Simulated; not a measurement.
Ge3+, configuration [Ar] 3d10 4s1. Calculated with a radial shooting solver on a logarithmic mesh with Libxc functionals: non-relativistic Kohn-Sham, LDA (Slater exchange, Perdew-Wang correlation), spin-polarised, spherical densities, point nucleus; open shells are filled with parallel spins first.

Unscreened Slater integrals over Kohn-Sham orbitals (hartree). They are taken over the spin-up orbitals. Empty in this configuration: 4p.

| integral | value |
|---|---|
| F0(4s,4s) | 0.48330 |
| F0(4s,3d) | 0.60944 |
| G2(4s,3d) | 0.062137 |
| F0(4s,3p) | 0.61640 |
| G1(4s,3p) | 0.042539 |
| F0(4s,3s) | 0.61773 |
| G0(4s,3s) | 0.031307 |
| F0(4s,4p) | 0.44975 |
| G1(4s,4p) | 0.30408 |
| F0(3d,3d) | 1.2767 |
| F2(3d,3d) | 0.59594 |
| F4(3d,3d) | 0.37175 |
| F0(3d,3p) | 1.3239 |
| F2(3d,3p) | 0.62758 |
| G1(3d,3p) | 0.76814 |
| G3(3d,3p) | 0.46988 |
| F0(3d,3s) | 1.3375 |
| G2(3d,3s) | 0.58016 |
| F0(3d,4p) | 0.54267 |
| F2(3d,4p) | 0.12167 |
| G1(3d,4p) | 0.046951 |
| G3(3d,4p) | 0.041605 |
| F0(3p,3p) | 1.3858 |
| F2(3p,3p) | 0.69219 |
| F0(3p,3s) | 1.3999 |
| G1(3p,3s) | 0.92429 |
| F0(3p,4p) | 0.54783 |
| F2(3p,4p) | 0.10930 |
| G0(3p,4p) | 0.028474 |
| G2(3p,4p) | 0.032763 |
| F0(3s,3s) | 1.4157 |
| F0(3s,4p) | 0.54871 |
| G1(3s,4p) | 0.031359 |
| F0(4p,4p) | 0.42331 |
| F2(4p,4p) | 0.22627 |

Timing: the calculation behind this took 6.5 s of wall time on one thread (processor not recorded).
